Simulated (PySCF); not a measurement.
PySCF input file for Al2(mu-Br)2(H)4 (Al₂Br₂H₄), SMILES [AlH2][Br].[AlH2][Br] (of the two monomers; the molecule is their bridged dimer), neutral, multiplicity 1, TDDFT-CAM-B3LYP/def2-SVPD. Geometry: PBE0-D3(BJ)/def2-SVP. The isomer is the one that the SMILES or the coordinates give; other isomers of the formula were not compared.

```python
import numpy as np
from pyscf import gto, scf, dft, tdscf

mol = gto.M(
    atom='''
    Al    1.70866058    0.00000000   -0.00483430
    Al   -1.70866059   -0.00000000   -0.00483430
    Br    0.00000000    1.78779879    0.00224011
    H     2.40767702    0.00000001    1.40908721
    H     2.39564277    0.00000000   -1.42464500
    Br    0.00000000   -1.78779879    0.00224011
    H    -2.40767701   -0.00000000    1.40908721
    H    -2.39564278   -0.00000001   -1.42464500
    ''',
    basis='def2-SVPD',
    charge=0,
    spin=0,
    symmetry=True,
    max_memory=1600,
    verbose=4,
)
mf = dft.RKS(mol, xc='cam-b3lyp').density_fit(auxbasis='def2-universal-jkfit')
mf.grids.level = 3
mf.conv_tol = 1e-9
mf.max_cycle = 100
mf.kernel()
mf.grids = dft.Grids(mol).set(level=1).build(with_non0tab=True)  # coarser grid for the response kernel
td = tdscf.TDDFT(mf)
td.singlet = True
td.nstates = 10
td.conv_tol = 1e-4
td.kernel(x0=td.get_init_guess(mf, 15))
td.analyze()
tt = tdscf.TDA(mf)
tt.singlet = False
tt.nstates = 4
tt.conv_tol = 1e-4
tt.kernel(x0=tt.get_init_guess(mf, 9))
tt.analyze(verbose=3)
```

Output:

```
PySCF version 2.14.0

[INPUT] verbose = 4
[INPUT] num. atoms = 8
[INPUT] num. electrons = 100
[INPUT] charge = 0
[INPUT] spin (= nelec alpha-beta = 2S) = 0
[INPUT] symmetry True subgroup None
[INPUT] Mole.unit = angstrom
[INPUT] Symbol           X                Y                Z      unit          X                Y                Z       unit  Magmom
[INPUT]  1 Al     1.708660580000   0.000000000000  -0.004834300000 AA    3.228900536040   0.000000000000  -0.009135503004 Bohr   0.0
[INPUT]  2 Al    -1.708660590000   0.000000000000  -0.004834300000 AA   -3.228900554938   0.000000000000  -0.009135503004 Bohr   0.0
[INPUT]  3 Br     0.000000000000   1.787798790000   0.002240110000 AA    0.000000000000   3.378450078929   0.004233194389 Bohr   0.0
[INPUT]  4 H      2.407677020000   0.000000010000   1.409087210000 AA    4.549850164209   0.000000018897   2.662788912527 Bohr   0.0
[INPUT]  5 H      2.395642770000   0.000000000000  -1.424645000000 AA    4.527108727594   0.000000000000  -2.692188874731 Bohr   0.0
[INPUT]  6 Br     0.000000000000  -1.787798790000   0.002240110000 AA    0.000000000000  -3.378450078929   0.004233194389 Bohr   0.0
[INPUT]  7 H     -2.407677010000   0.000000000000   1.409087210000 AA   -4.549850145312   0.000000000000   2.662788912527 Bohr   0.0
[INPUT]  8 H     -2.395642780000  -0.000000010000  -1.424645000000 AA   -4.527108746492  -0.000000018897  -2.692188874731 Bohr   0.0

nuclear repulsion = 666.201892497483
point group symmetry = C2v
symmetry origin: [-2.45664395e-09  0.00000000e+00  6.04712361e-09]
symmetry axis x: [ 1.00000000e+00 -3.85016692e-10  3.18486123e-10]
symmetry axis y: [-3.85016692e-10 -1.00000000e+00 -1.31371209e-10]
symmetry axis z: [-3.18486123e-10 -1.31370947e-10  1.00000000e+00]
num. orbitals of irrep A1 = 57
num. orbitals of irrep A2 = 24
num. orbitals of irrep B1 = 42
num. orbitals of irrep B2 = 39
number of shells = 66
number of NR pGTOs = 290
number of NR cGTOs = 162
basis = def2-SVPD
ecp = {}


[settings echo left out]
init E= -5633.02304664641
HOMO (A1) = -0.322806451967417  LUMO (B2) = -0.0320711790650408  gap/eV = 7.91131
cycle= 1 E= -5635.16437373303  delta_E= -2.14  |g|= 0.296  |ddm|= 2.79
HOMO (A1) = -0.359030977220085  LUMO (B2) = -0.0214088414098308  gap/eV = 9.18717
cycle= 2 E= -5635.18265819082  delta_E= -0.0183  |g|= 0.16  |ddm|= 0.644
HOMO (A1) = -0.349026455733932  LUMO (B2) = -0.00688470051828105  gap/eV = 9.31015
cycle= 3 E= -5635.19010470033  delta_E= -0.00745  |g|= 0.0325  |ddm|= 0.271
HOMO (A1) = -0.351837842104175  LUMO (B2) = -0.00795876050791167  gap/eV = 9.35743
cycle= 4 E= -5635.19046539301  delta_E= -0.000361  |g|= 0.00919  |ddm|= 0.0484
HOMO (A1) = -0.351850556743707  LUMO (B2) = -0.00778522272434845  gap/eV = 9.36249
cycle= 5 E= -5635.19048418899  delta_E= -1.88e-05  |g|= 0.00209  |ddm|= 0.017
HOMO (A1) = -0.351757807636968  LUMO (B2) = -0.00783469749855703  gap/eV = 9.35862
cycle= 6 E= -5635.19048520408  delta_E= -1.02e-06  |g|= 0.000377  |ddm|= 0.00367
HOMO (A1) = -0.351760256211487  LUMO (B2) = -0.00784647590617471  gap/eV = 9.35837
cycle= 7 E= -5635.1904852662  delta_E= -6.21e-08  |g|= 7.84e-05  |ddm|= 0.000953
HOMO (A1) = -0.351757762491242  LUMO (B2) = -0.00784112047613705  gap/eV = 9.35845
cycle= 8 E= -5635.19048526986  delta_E= -3.66e-09  |g|= 1.85e-05  |ddm|= 0.000259
HOMO (A1) = -0.351760013653888  LUMO (B2) = -0.00784222779341448  gap/eV = 9.35848
cycle= 9 E= -5635.19048527005  delta_E= -1.84e-10  |g|= 1.58e-06  |ddm|= 4.92e-05
HOMO (A1) = -0.35175978991907  LUMO (B2) = -0.00784217482047822  gap/eV = 9.35847
Extra cycle  E= -5635.19048527007  delta_E= -1.82e-11  |g|= 7.11e-07  |ddm|= 4.66e-06
converged SCF energy = -5635.19048527007
tot grids = 37256


******** <class 'pyscf.tdscf.rks.TDDFT'> for <class 'pyscf.df.df_jk.DFSymAdaptedRKS'> ********
nstates = 10 singlet
deg_eia_thresh = 1.000e-03
wfnsym = None
conv_tol = 0.0001
eigh lindep = 1e-12
eigh level_shift = 0
eigh max_cycle = 100


Excitation energies (eV)
[6.26437995 6.7234528  6.86334771 7.09031645 7.21705105 7.40834311
 7.57578395 7.66060292 7.84560697 7.90310909]

** Singlet excitation energies and oscillator strengths **
Excited State   1:  ???      6.26438 eV    197.92 nm  f=0.0000
      49 -> 56       -0.16873
      50 -> 51        0.67133
Excited State   2:   B1      6.72345 eV    184.41 nm  f=0.0000
      49 -> 54       -0.12266
      50 -> 52        0.66032
      50 -> 60       -0.13725
Excited State   3:  ???      6.86335 eV    180.65 nm  f=0.0000
      49 -> 51       -0.60727
      50 -> 56        0.31629
      50 -> 63       -0.10607
Excited State   4:   A1      7.09032 eV    174.86 nm  f=0.0106
      47 -> 51       -0.17887
      49 -> 52       -0.28469
      49 -> 59       -0.11179
      50 -> 53       -0.53535
      50 -> 54        0.22349
      50 -> 55       -0.12463
Excited State   5:   A2      7.21705 eV    171.79 nm  f=0.0000
      45 -> 56        0.10319
      48 -> 51       -0.68272
Excited State   6:   A1      7.40834 eV    167.36 nm  f=0.0211
      47 -> 51        0.64020
      49 -> 52       -0.16421
      50 -> 55       -0.17211
Excited State   7:  ???      7.57578 eV    163.66 nm  f=0.0000
      47 -> 52        0.65359
      47 -> 60       -0.20325
      50 -> 63        0.11470
Excited State   8:   A1      7.66060 eV    161.85 nm  f=0.1155
      49 -> 52       -0.50026
      50 -> 53        0.36828
      50 -> 54        0.26999
      50 -> 55        0.11455
Excited State   9:  ???      7.84561 eV    158.03 nm  f=0.0000
      46 -> 51       -0.69311
Excited State  10:  ???      7.90311 eV    156.88 nm  f=0.0000
      48 -> 52        0.67439
      48 -> 60       -0.12559
      50 -> 61        0.10642

** Transition electric dipole moments (AU) **
state          X           Y           Z        Dip. S.      Osc.
  1        -0.0000      0.0009      0.0000      0.0000      0.0000
  2        -0.0003      0.0000     -0.0000      0.0000      0.0000
  3         0.0000     -0.0000     -0.0000      0.0000      0.0000
  4        -0.0000      0.0000     -0.2465      0.0608      0.0106
  5         0.0000     -0.0000     -0.0000      0.0000      0.0000
  6         0.0000     -0.0000      0.3411      0.1163      0.0211
  7        -0.0000      0.0000      0.0000      0.0000      0.0000
  8         0.0000     -0.0000     -0.7845      0.6154      0.1155
  9        -0.0000      0.0000     -0.0098      0.0001      0.0000
 10         0.0000     -0.0000      0.0121      0.0001      0.0000

** Transition velocity dipole moments (imaginary part, AU) **
state          X           Y           Z        Dip. S.      Osc.
  1         0.0000      0.0002      0.0000      0.0000      0.0000
  2        -0.0001      0.0000      0.0000      0.0000      0.0000
  3        -0.0000     -0.0000      0.0000      0.0000      0.0000
  4        -0.0000     -0.0000     -0.0610      0.0037      0.0095
  5         0.0000      0.0000      0.0000      0.0000      0.0000
  6        -0.0000     -0.0000      0.0987      0.0097      0.0238
  7         0.0000      0.0000     -0.0000      0.0000      0.0000
  8         0.0000      0.0000     -0.2301      0.0530      0.1254
  9         0.0000      0.0000     -0.0030      0.0000      0.0000
 10        -0.0000     -0.0000      0.0037      0.0000      0.0000

** Transition magnetic dipole moments (imaginary part, AU) **
state          X           Y           Z
  1        -1.7256     -0.0000     -0.0000
  2         0.0000      0.7704     -0.0000
  3         0.0000     -0.0000      0.0284
  4         0.0000      0.0000     -0.0000
  5         0.0000      0.0000     -3.6458
  6        -0.0000      0.0000     -0.0000
  7        -0.0000      0.0000     -0.0162
  8        -0.0000      0.0000      0.0000
  9         0.0000     -0.0000      0.0000
 10        -0.0000      0.0000     -0.0000


******** <class 'pyscf.tdscf.rks.TDA'> for <class 'pyscf.df.df_jk.DFSymAdaptedRKS'> ********
nstates = 4 triplet
deg_eia_thresh = 1.000e-03
wfnsym = None
conv_tol = 0.0001
eigh lindep = 1e-12
eigh level_shift = 0
eigh max_cycle = 100


Excitation energies (eV)
[5.94178873 6.36197677 6.43733853 6.71256288]

** Triplet excitation energies and oscillator strengths **
Excited State   1:   B2      5.94179 eV    208.66 nm  f=0.0000
Excited State   2:   A2      6.36198 eV    194.88 nm  f=0.0000
Excited State   3:   B1      6.43734 eV    192.60 nm  f=0.0000
Excited State   4:   A1      6.71256 eV    184.70 nm  f=0.0000
```

Self-consistency was reached.
